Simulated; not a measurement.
A set of 12 reactions (group exchange), with CCSD(T)/CBS values in kJ/mol:

```tsv
reaction	ΔE
`BCl` + `CC(C)CO` → `BC(C)CO` + `CCl`	126.8
`N[SiH2]B[CH2][AlH2]` + `C=S` → `N[SiH2]C=S` + `B[CH2][AlH2]`	6.3
`C[CH]([AlH2])[SiH2]Cl` + `[CH3][GaH2]` → `Cl[SiH2][CH2][GaH2]` + `C[CH2][AlH2]`	6.2
`OC(O)=[CH][SnH3]` + `FCC(F)F` → `FC[CH](F)[SnH3]` + `OC(O)=CF`	87.1
`O[SiH](O)N[SiH2]F` + `C=C(O)O` → `O[SiH2]N[SiH](O)O` + `C=C(O)F`	58.1
`C#CC1C=C1C` + `C[CH2][GeH3]` → `C#CC[CH2][GeH3]` + `CC1=CC1`	13.2
`[F][Al]([F])[Zn][O][SiH3]` + `NS` → `[F][Al]([F])[SH]` + `[NH2][Zn][O][SiH3]`	-171.8
`[CH3][AlH][SiH2][SnH3]` + `CF` → `FC[SiH2][SnH3]` + `[CH3][AlH2]`	41.8
`CBCBO` + `C1[SiH2][SiH2]1` → `CB[SiH]1C[SiH2]1` + `CBO`	-20.8
`[F][AlH][S][SiH3]` + `N=CCl` → `N=[C](Cl)[AlH][F]` + `[SiH3]S`	105.4
`CN(C)[Si](O)(O)O` + `C[O][Ti]([O]C)([O]C)[O]C` → `C[O][Ti]([O]C)([O]C)[O][Si](O)(O)O` + `CN(C)C`	-118.1
`NC[SiH2]F` + `[SiH3][GaH2]` → `N[CH2][GaH][SiH3]` + `F[SiH3]`	8.7
```

Isolated molecules relaxed with PBE0-D4/def2-TZVP; ΔE leaves out vibrations. CCSD(T)/CBS adds triple-zeta CCSD(T) − MP2 to the extrapolated MP2 energy (def2 sets, frozen cores). This one scheme is used for every species. Functionals use def2-TZVPP. B3LYP here is the variant with VWN-RPA as its local correlation; programs differ in this. def2 core potentials past Kr. For Ga, Ge, Sn, Ti outer-core shells are correlated without core-valence functions, which leaves a few kJ/mol of doubt a bond. Scalar relativity is left out up to krypton. Each species was taken in one conformer, which may not be the lowest. Close contacts that the SMILES don't draw, and that count in the energies: O···B 1.76 Å in `BC(C)CO`; H···Al 1.86 Å in `N[SiH2]B[CH2][AlH2]`; Cl···Al 2.56 Å in `C[CH]([AlH2])[SiH2]Cl`; Ga···Cl 2.78 Å in `Cl[SiH2][CH2][GaH2]`.

Problem. Give the mean, mean absolute and largest difference (level minus CCSD(T)/CBS, kJ/mol) for: PBE-D4, r2SCAN-D4, PBE0-D4, B3LYP-D4, ωB97M-V, PBE, HF/def2-TZVPP, MP2/def2-TZVPP, CCSD/def2-TZVPP, CCSD(T)/def2-TZVPP, MP2/def2-QZVPP, SCS-MP2/def2-QZVPP, MP2/CBS(def2), CCSD/CBS(def2). (An estimate is asked.)

Solution. The program gave:
| level | mean | mean absolute | largest |
| --- | --- | --- | --- |
| PBE-D4 | 1.7 | 11.1 | 21.7 |
| r2SCAN-D4 | 1.4 | 4.1 | 10.6 |
| PBE0-D4 | 3.1 | 7.1 | 16.2 |
| B3LYP-D4 | 0.4 | 5.9 | 16.1 |
| ωB97M-V | 0.9 | 5.1 | 13.6 |
| PBE | 1.9 | 10.7 | 23.4 |
| HF/def2-TZVPP | 5.5 | 15.9 | 63.1 |
| MP2/def2-TZVPP | -1.3 | 4.3 | -17.2 |
| CCSD/def2-TZVPP | 0.7 | 2.9 | 11.7 |
| CCSD(T)/def2-TZVPP | 0.0 | 1.4 | 3.5 |
| MP2/def2-QZVPP | -1.3 | 4.6 | -16.2 |
| SCS-MP2/def2-QZVPP | -0.8 | 3.4 | -11.7 |
| MP2/CBS(def2) | -1.3 | 4.7 | -15.2 |
| CCSD/CBS(def2) | 0.6 | 2.7 | 11.4 |

The largest T1 diagnostic in the set is 0.021, for `C[O][Ti]([O]C)([O]C)[O]C` (customary mark 0.02).

CCSD(T)/CBS is a level of theory with its own doubt, and the functionals carry their triple-zeta basis error, so these figures describe this set and don't rank the functionals.

Wall-clock times of runs on species here (4 to 24 atoms): PBE-D4/def2-TZVPP single point (48 runs), 0.6 to 14 s each on 2 to 11 threads, plus one NVIDIA H100 GPU for 7 of the runs; B3LYP-D4/def2-TZVPP single point (48 runs), 0.7 to 13 s each on 2 to 11 threads, plus one NVIDIA H100 GPU for 7 of the runs; B97M-V/def2-TZVPP single point (32 runs), 1.7 to 12 s each on 2 to 4 threads, plus one NVIDIA H100 GPU for 4 of the runs; MP2/def2-QZVPP single point (37 runs), 4.1 to 40 s each on 2 to 11 threads, plus one NVIDIA H100 GPU for 6 of the runs; PBE0-D4/def2-TZVP relaxation (48 runs), 2.8 s to 2.1 min each on 2 to 11 threads, plus one NVIDIA H100 GPU for 7 of the runs; PBE0-D4/def2-TZVP vibrational analysis (31 runs), 3.1 s to 3.2 min each on 2 to 4 threads, plus one NVIDIA H100 GPU for 3 of the runs. They ran on various AMD EPYC, Arm Neoverse and Intel Xeon processors (where recorded). Some hosts and some GPUs were shared with other jobs. The program was a development build.
